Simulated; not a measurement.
**Molecular dynamics of H4O2Sn**

The input (input.yaml):

```yaml
crystal:
  periodic: [false, false, false]
  atoms:
    - { symbol: Sn, position_ang: [-0.171793, 0.023594, -0.13565] }
    - { symbol: O, position_ang: [-0.131064, 0.153244, 1.853092] }
    - { symbol: H, position_ang: [-0.408083, -0.659568, 2.296939] }
    - { symbol: O, position_ang: [1.706785, -0.140807, -0.765927] }
    - { symbol: H, position_ang: [2.233013, -0.76971, -0.252707] }
    - { symbol: H, position_ang: [-0.685341, 1.527587, -0.743731] }
    - { symbol: H, position_ang: [-1.079117, -1.367839, -0.575716] }
basis:
  gaussian: { orbitals: def2-mTZVP }
hamiltonian:
  xc: b3lyp
  dispersion: d4
md:
  timestep: 0.5
  n_steps: 300
  ensemble: nvt_langevin
  temperature: 300.0
  initial_velocities: maxwell_boltzmann
  seed: 875274
  friction: 0.001
  temperature_schedule:
    - { n_steps: 75, end_temperature: 300.0 }
    - { n_steps: 225, end_temperature: 75.0 }
```

Command:

```bash
$ dft run input.yaml --threads 1 --pin off --max-ram 2048MiB --backend cpu --events-out ev --progress --plain --runs-dir out
```

It starts from a relaxed structure.

Output, in part (step lines, the closing report, with atoms numbered from 0):

```
md step     0: t =     0.00 fs  T =   257.1 K (target 300.0 K)  F+E_penalty+E_count = -9994.79990607 eV  E_kin = 0.232668 eV  (27 SCF iters)
md step   293: t =   146.50 fs  T =   149.1 K (target 82.5 K)  F+E_penalty+E_count = -9994.67256945 eV  E_kin = 0.134878 eV  (31 SCF iters)
md step   294: t =   147.00 fs  T =   165.2 K (target 81.5 K)  F+E_penalty+E_count = -9994.68882790 eV  E_kin = 0.149493 eV  (30 SCF iters)
md step   295: t =   147.50 fs  T =   175.8 K (target 80.5 K)  F+E_penalty+E_count = -9994.70160105 eV  E_kin = 0.159111 eV  (29 SCF iters)
md step   296: t =   148.00 fs  T =   187.5 K (target 79.5 K)  F+E_penalty+E_count = -9994.70772541 eV  E_kin = 0.169644 eV  (31 SCF iters)
md step   297: t =   148.50 fs  T =   185.7 K (target 78.5 K)  F+E_penalty+E_count = -9994.70657459 eV  E_kin = 0.168007 eV  (31 SCF iters)
md step   298: t =   149.00 fs  T =   180.0 K (target 77.5 K)  F+E_penalty+E_count = -9994.70008491 eV  E_kin = 0.162904 eV  (31 SCF iters)
md step   299: t =   149.50 fs  T =   172.4 K (target 76.5 K)  F+E_penalty+E_count = -9994.69202582 eV  E_kin = 0.155964 eV  (30 SCF iters)
[... lines left out ...]
md step   300: t =   150.00 fs  T =   166.1 K (target 75.5 K)  F+E_penalty+E_count = -9994.68642915 eV  E_kin = 0.150279 eV  (27 SCF iters)
Total energy: -9994.68669069 eV, -367.2979612411 hartree
Atom 0 at    -0.100633     0.036210    -0.027221 Å, force     0.474278    -0.907440     0.897993 eV/Å
Atom 1 at     0.030305    -0.331043     1.980142 Å, force     0.239871     0.874557    -0.361508 eV/Å
Atom 2 at     0.336967     0.471145     2.471434 Å, force    -0.289675    -0.843051    -0.533130 eV/Å
Atom 3 at     1.790581    -0.131245    -0.746174 Å, force    -0.908235     0.980310     0.733965 eV/Å
Atom 4 at     1.915159    -0.890230    -1.300482 Å, force     0.122255    -0.860480    -0.559367 eV/Å
Atom 5 at    -0.608864     1.635401    -0.112249 Å, force    -0.027202     0.441177    -0.245718 eV/Å
Atom 6 at    -1.183639    -1.202531    -0.608532 Å, force     0.388708     0.314928     0.067764 eV/Å
Dipole moment:    -0.263578     0.117965    -0.353782 e Å
```

The steps, from the saved trajectory:

| time (fs) | T (K) | potential energy less start (eV) |
| --- | --- | --- |
| 0 | 257 | 0.000 |
| 5 | 168 | 0.075 |
| 10 | 108 | 0.130 |
| 15 | 103 | 0.152 |
| 20 | 142 | 0.113 |
| 25 | 184 | 0.075 |
| 30 | 122 | 0.138 |
| 35 | 177 | 0.093 |
| 40 | 107 | 0.149 |
| 45 | 113 | 0.143 |
| 50 | 104 | 0.154 |
| 55 | 170 | 0.103 |
| 60 | 182 | 0.095 |
| 65 | 108 | 0.161 |
| 70 | 161 | 0.124 |
| 75 | 187 | 0.100 |
| 80 | 225 | 0.051 |
| 85 | 153 | 0.117 |
| 90 | 164 | 0.107 |
| 95 | 175 | 0.093 |
| 100 | 139 | 0.123 |
| 105 | 165 | 0.102 |
| 110 | 175 | 0.090 |
| 115 | 191 | 0.086 |
| 120 | 107 | 0.165 |
| 125 | 131 | 0.148 |
| 130 | 225 | 0.070 |
| 135 | 190 | 0.097 |
| 140 | 166 | 0.114 |
| 145 | 123 | 0.156 |
| 150 | 166 | 0.113 |

All steps were run. The schedule's set-point averaged 150 K over the second half and the system 169 K. A run of 0.15 ps of so small a system gives no equilibrium averages.

The same pairs are bonded in the first frame and the last. Pairs count as bonded within 1.25 times the sum of covalent radii (0.12 Å more for H–H).

Last frame:

```xyz
7
Properties=species:S:1:pos:R:3
Sn -0.101 0.036 -0.027
O 0.030 -0.331 1.980
H 0.337 0.471 2.471
O 1.791 -0.131 -0.746
H 1.915 -0.890 -1.300
H -0.609 1.635 -0.112
H -1.184 -1.202 -0.609
```

Run time: 21 min on 1 thread of Arm Neoverse V2, with other jobs on the host, peak memory 0.2 GiB.
